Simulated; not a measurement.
Isoelectronic series with 76 electrons, each ion in its NIST ground configuration. All-electron calculation, scalar-relativistic Kohn-Sham, PBE, spin-polarised, spherical densities, point nucleus; open shells are filled with parallel spins first (spin-orbit coupling, left out, can overturn this in heavy ions). Program: a radial shooting solver on a logarithmic mesh with Libxc functionals. Total energies (hartree) and mean radii <r> (bohr):

| ion | configuration | E (hartree) | 5d down | 5d up | 5p down |
|---|---|---|---|---|---|
| Os | [Xe] 4f14 5d6 6s2 | -17253.9427 | 1.876 | 1.789 | 1.166 |
| Pt2+ | [Xe] 4f14 5d8 | -18412.4692 | 1.563 | 1.552 | 1.098 |
| Hg4+ | [Xe] 4f14 5d8 | -19618.5163 | 1.341 | 1.336 | 1.025 |
| Pb6+ | [Xe] 4f14 5d8 | -20872.6970 | 1.195 | 1.193 | 0.9596 |
| Po8+ | [Xe] 4f14 5d8 | -22175.9371 | 1.087 | 1.086 | 0.9019 |
| Rn10+ | [Xe] 4f14 5d8 | -23529.3033 | 1.002 | 1.001 | 0.8509 |
| Ra12+ | [Xe] 4f14 5d8 | -24933.9925 | 0.9322 | 0.9314 | 0.8055 |
| Th14+ | [Xe] 4f14 5d8 | -26391.3362 | 0.8731 | 0.8726 | 0.7650 |
| U16+ | [Xe] 4f14 5d8 | -27902.8105 | 0.8223 | 0.8219 | 0.7284 |
| Pu18+ | [Xe] 4f14 5d8 | -29470.0534 | 0.7779 | 0.7776 | 0.6952 |
| Cm20+ | [Xe] 4f14 5d8 | -31094.8858 | 0.7386 | 0.7384 | 0.6650 |
| Cf22+ | [Xe] 4f14 5d8 | -32779.3390 | 0.7035 | 0.7033 | 0.6374 |
| Fm24+ | [Xe] 4f14 5d8 | -34525.6889 | 0.6719 | 0.6717 | 0.6119 |
| No26+ | [Xe] 4f14 5d8 | -36336.4997 | 0.6433 | 0.6431 | 0.5884 |
| Rf28+ | [Xe] 4f14 5d8 | -38214.6784 | 0.6171 | 0.6170 | 0.5666 |
| Sg30+ | [Xe] 4f14 5d8 | -40163.5450 | 0.5931 | 0.5930 | 0.5464 |
| Hs32+ | [Xe] 4f14 5d8 | -42186.9233 | 0.5711 | 0.5710 | 0.5274 |
| Ds34+ | [Xe] 4f14 5d8 | -44289.2604 | 0.5507 | 0.5506 | 0.5098 |

Cost: 18 timed runs behind this needed 0.28 to 2.9 s of wall time each (median 0.29 s), on one thread of Arm Neoverse V2. The hosts were shared with other jobs.
